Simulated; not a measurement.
**An elementary step**

Start structure (CH5F2NSi, singlet), relaxed at PBE0-D4/def2-TZVP:

```json
{"atom": "Si1", "x (Å)": "-0.6156", "y (Å)": "1.7216", "z (Å)": "0.2929"}
{"atom": "H2", "x (Å)": "0.7410", "y (Å)": "-0.2164", "z (Å)": "1.2922"}
{"atom": "N3", "x (Å)": "0.4114", "y (Å)": "-0.0626", "z (Å)": "0.3441"}
{"atom": "C4", "x (Å)": "-0.3602", "y (Å)": "-1.2107", "z (Å)": "-0.1448"}
{"atom": "H5", "x (Å)": "1.2314", "y (Å)": "0.1053", "z (Å)": "-0.2346"}
{"atom": "F6", "x (Å)": "0.8120", "y (Å)": "2.4689", "z (Å)": "0.6115"}
{"atom": "F7", "x (Å)": "-0.5115", "y (Å)": "1.6581", "z (Å)": "-1.3461"}
{"atom": "H8", "x (Å)": "-0.6658", "y (Å)": "-1.0092", "z (Å)": "-1.1704"}
{"atom": "H9", "x (Å)": "-1.2570", "y (Å)": "-1.3175", "z (Å)": "0.4659"}
{"atom": "H10", "x (Å)": "0.2143", "y (Å)": "-2.1376", "z (Å)": "-0.1108"}
```

The step: CH₅F₂NSi ([CH3][NH2][Si]([F])[F]) → CH₃F₂NSi ([CH3][N][Si]([F])[F]) + H₂; bonds formed: H2–H5; dative contacts that become bonds: Si1–N3; bonds broken: H2–N3, N3–H5. Basis: def2-TZVPP and def2-QZVPP; cores frozen in the correlated methods. Extrapolation: Hartree–Fock as exp(−7.88 √X), correlation as X^−2.97. Energies below are by CCSD(T) at an estimated basis limit (MP2 extrapolated from triple and quadruple zeta, plus CCSD(T) − MP2 in triple zeta).

Problem. What are the electronic barrier and the energy of the step, from the start structure to the end structure? (To be estimated.)

Solution. The calculation gives: Barrier 327.5 kJ/mol; step energy 159.6 kJ/mol (uphill); reverse barrier, their difference, 168.0 kJ/mol. Barrier and step energy count from the start structure, the reverse barrier from the end structure.

The saddle point: One imaginary mode of 1136i cm⁻¹.
| pair | start (Å) | saddle (Å) | end (Å) |
| --- | --- | --- | --- |
| Si1–N3 | 2.06 | 1.71 | 1.54 |
| H2–H5 | 1.64 | 1.13 | 0.75 |
| H2–N3 | 1.02 | 1.09 | 2.62 |
| N3–H5 | 1.02 | 1.78 | 3.35 |

Zero-point energy (harmonic, PBE0-D4): ZPE is 191.8 kJ/mol at the start and 161.1 kJ/mol at the saddle, so the barrier goes from 327.5 to 296.9 kJ/mol.

The T1 diagnostic stays at or below 0.023. The restricted Hartree–Fock reference is unstable towards an unrestricted one at one or more of these structures. The program raised a doubt about the electronic state. A large double-excitation amplitude points to some diradical character; no triplet was computed.

Labels in which every atom is bracketed show which atoms are joined, not bond orders.

For scale, one of the runs: CCSD(T)/def2-TZVPP, 236 basis functions, launched by `dft run in.yaml --threads 4 --pin off --events-out ev --progress --plain --max-ram 9574MiB`. Time: 2.9 min of wall clock on 4 CPU threads of an Intel Xeon Platinum 8259CL; the host was shared. Peak host memory: 4.6 GiB.
